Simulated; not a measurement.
Values are calculated unless marked as measured or tabulated.
Question: Ionisation of Bh5+, [Rn] 5f14 6d2, to Bh6+, [Rn] 5f14 6d1, under several functionals. Scalar-relativistic Kohn-Sham, spin-polarised, spherical densities, finite nucleus; open shells are filled with parallel spins first (spin-orbit coupling, left out, can overturn this in heavy ions); a radial shooting solver on a logarithmic mesh with Libxc functionals. Known Delta-SCF values: PBEsol 61.354 eV. What does PBE give, and what is its highest occupied eigenvalue?

Answer: 61.292 eV by Delta-SCF; the 6d eigenvalue is -55.147 eV. NIST: 62.1 eV (semi-empirical).

Time and hardware: 10 timed runs behind this took 0.32 to 0.47 s of wall time each (median 0.39 s), on one thread (processor not recorded).
